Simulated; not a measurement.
Results of a calculation; reference values are marked as such.
Cn VII, configuration [Xe] 4f14 5d10 5f14 6s1 6p6 6d7 (not the ground configuration). Level of theory: non-relativistic Kohn-Sham, PBE, spin-polarised, spherical densities, point nucleus; open shells are filled with parallel spins first (spin-orbit coupling, left out, can overturn this in heavy ions); relativity is left out, which matters for an element this heavy (a radial shooting solver on a logarithmic mesh with Libxc functionals).

Unscreened Slater integrals over Kohn-Sham orbitals (hartree). They are taken over the spin-up orbitals.

| integral | value |
|---|---|
| F0(6d,6d) | 0.62391 |
| F2(6d,6d) | 0.34241 |
| F4(6d,6d) | 0.23482 |
| F0(6d,6p) | 0.67184 |
| F2(6d,6p) | 0.36035 |
| G1(6d,6p) | 0.44270 |
| G3(6d,6p) | 0.28210 |
| F0(6d,6s) | 0.68819 |
| G2(6d,6s) | 0.32820 |
| F0(6d,5f) | 0.76499 |
| F2(6d,5f) | 0.24094 |
| F4(6d,5f) | 0.12192 |
| G1(6d,5f) | 0.071745 |
| G3(6d,5f) | 0.070012 |
| G5(6d,5f) | 0.058327 |
| F0(6p,6p) | 0.73765 |
| F2(6p,6p) | 0.40876 |
| F0(6p,6s) | 0.76143 |
| G1(6p,6s) | 0.53386 |
| F0(6p,5f) | 0.87890 |
| F2(6p,5f) | 0.32513 |
| G2(6p,5f) | 0.11831 |
| G4(6p,5f) | 0.10159 |
| F0(6s,6s) | 0.78854 |
| F0(6s,5f) | 0.92702 |
| G3(6s,5f) | 0.13309 |
| F0(5f,5f) | 1.3294 |
| F2(5f,5f) | 0.68330 |
| F4(5f,5f) | 0.45837 |
| F6(5f,5f) | 0.34194 |

Derived for the open shells (J is the average intra-shell exchange parameter used in DFT+U). 6d: Racah B = F2/49 - 5 F4/441 = 0.004326 hartree, C = 35 F4/441 = 0.01864 hartree, C/B = 4.31, F4/F2 = 0.686, J = (F2 + F4)/14 = 0.04123 hartree.

Cost: the run behind this took 0.34 s of wall time on one thread (processor not recorded).
